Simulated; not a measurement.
Species: HBF, SMILES `[BH-]F` (charge -1, multiplicity 3).

Give a relaxed geometry from PBE0-D3(BJ)/def2-TZVPD.

One answer among several that fit: the end point of this relaxation (other conformers can exist; outside a Z-matrix the atoms follow the SMILES, hydrogens last).
Cartesian coordinates (Å) in one orientation:
```xyz
3

B     -0.087     0.423     0.000
F      1.179    -0.161     0.000
H     -1.092    -0.261     0.000
```
